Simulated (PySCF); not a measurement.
A calculation of NMR shieldings was started as follows.

```
$ OMP_NUM_THREADS=1 python run.py task.json out

{"job": {"kind": "hnmr", "xc": "PBE0", "basis": {"default": "pcJ-1", "Br": "dyall-v2z", "Mo": "dyall-v2z"}, "rel": "nr"}, "charge": 0, "multiplicity": 1}
Mo     0.125778    -0.025442     0.081166
O      0.037232    -0.113629     1.737491
O      1.738688    -0.043229    -0.313522
Br    -0.883366     2.013833    -0.688949
Br    -0.943492    -1.942004    -0.878305
```

Keys: rel nr, sf, so or ecp = non-relativistic, spin-free X2C, spin–orbit X2C, core potentials. Where two scalar SCFs are printed, the second keeps all basis functions and supplies the properties. Unless the job says otherwise: screened-nuclear two-electron spin–orbit term, Gaussian nuclei, grid level 2, density fitting; us- before a basis frees its s functions. Densities at nuclei with contracted s functions are some per cent off.

Output: (geometry: PBE0-D3(BJ)/def2-SVP)

```
non-relativistic SCF
coarse grid: 33200 points
cycle   1  E = -9273.3515999154  dE = -1.028e+02  |g| = 6.140e+00  |ddm| = 2.621e+00
cycle   2  E = -9254.5964618510  dE =  1.876e+01  |g| = 1.079e+01  |ddm| = 8.455e+00
cycle   3  E = -9273.6262713569  dE = -1.903e+01  |g| = 3.091e+00  |ddm| = 8.123e+00
cycle   4  E = -9273.2257370336  dE =  4.005e-01  |g| = 3.671e+00  |ddm| = 2.871e+00
cycle   5  E = -9275.4246451231  dE = -2.199e+00  |g| = 6.345e-01  |ddm| = 1.456e+00
cycle   6  E = -9275.3585460151  dE =  6.610e-02  |g| = 7.991e-01  |ddm| = 9.951e-01
cycle   7  E = -9275.4899602076  dE = -1.314e-01  |g| = 2.004e-01  |ddm| = 5.631e-01
cycle   8  E = -9275.4967962139  dE = -6.836e-03  |g| = 3.442e-02  |ddm| = 8.225e-02
cycle   9  E = -9275.4967113878  dE =  8.483e-05  |g| = 3.889e-02  |ddm| = 3.095e-02
cycle  10  E = -9275.4969894851  dE = -2.781e-04  |g| = 6.685e-03  |ddm| = 1.939e-02
cycle  11  E = -9275.4969988702  dE = -9.385e-06  |g| = 4.301e-04  |ddm| = 5.513e-03
final grid: 62968 points
cycle  12  E = -9275.4970800983  dE = -1.992e-07  |g| = 6.908e-04  |ddm| = 1.480e-03
cycle  13  E = -9275.4970796215  dE =  4.769e-07  |g| = 1.583e-03  |ddm| = 2.060e-03
cycle  14  E = -9275.4970801875  dE = -5.661e-07  |g| = 3.941e-04  |ddm| = 1.346e-03
cycle  15  E = -9275.4970802068  dE = -1.922e-08  |g| = 2.003e-04  |ddm| = 2.734e-04
cycle  16  E = -9275.4970802136  dE = -6.836e-09  |g| = 5.675e-05  |ddm| = 1.125e-04
converged SCF energy = -9275.4970802136
check of the scalar solution
cycle   1  E = -9275.4970802135  dE = -9.275e+03  |FDS-SDF| = 5.675e-05
cycle   2  E = -9275.4970802114  dE =  2.166e-09  |FDS-SDF| = 1.321e-04
cycle   3  E = -9275.4970802141  dE = -2.754e-09  |FDS-SDF| = 2.131e-05
converged, E = -9275.4970802141

Field gradients (au) and densities at the nuclei (bohr^-3)
atom        Vxx        Vyy        Vzz        centre      nuclear mean
  0 Mo    -0.0157    -0.3169     0.3326      51331.049      51201.248
  1 O      0.0697     0.5383    -0.6080        309.319        309.306
  2 O      0.0682     0.5400    -0.6082        309.319        309.306
  3 Br    -0.7479    -1.9764     2.7243      29275.629      29251.801
  4 Br    -0.7398    -1.9777     2.7176      29275.630      29251.803

Core orbital energies (eV)
atom   shell        mean    spread
  0 Mo 1s       -19404.980   0.000
  0 Mo 2s        -2718.020   0.000
  0 Mo 3s         -473.512   0.000
  0 Mo 4s          -70.018   0.000
  0 Mo 2p        -2501.954   0.021
  0 Mo 3p         -390.017   0.097
  0 Mo 4p          -45.709   0.603
  0 Mo 3d         -237.327   0.092
  3 Br 1s       -13149.195   0.000
  3 Br 2s        -1704.703   0.000
  3 Br 3s         -239.521   0.000
  3 Br 4s          -22.408   0.000
  3 Br 2p        -1535.160   0.044
  3 Br 3p         -179.752   0.171
  3 Br 3d          -73.275   0.175
  4 Br 1s       -13149.212   0.000
  4 Br 2s        -1704.721   0.000
  4 Br 3s         -239.539   0.000
  4 Br 4s          -22.438   0.000
  4 Br 2p        -1535.178   0.044
  4 Br 3p         -179.771   0.172
  4 Br 3d          -73.293   0.174

Shielding tensors (ppm)
atom      isotropic    diamagn.    paramagn.     s11        s22        s33       span
  0 Mo    -1518.56     3999.62    -5518.18   -2379.72   -1742.06    -433.89    1945.83
  1 O      -845.71      403.74    -1249.45   -1488.77    -718.04    -330.32    1158.45
  2 O      -845.50      403.71    -1249.21   -1490.09    -716.47    -329.96    1160.13
  3 Br     1644.22     3119.90    -1475.68     655.81    2016.01    2260.86    1605.05
  4 Br     1649.88     3119.86    -1469.97     664.66    2018.37    2266.62    1601.96
```

Cost: 2.4 min wall time on 1 thread of an Arm Neoverse V2, shared host.
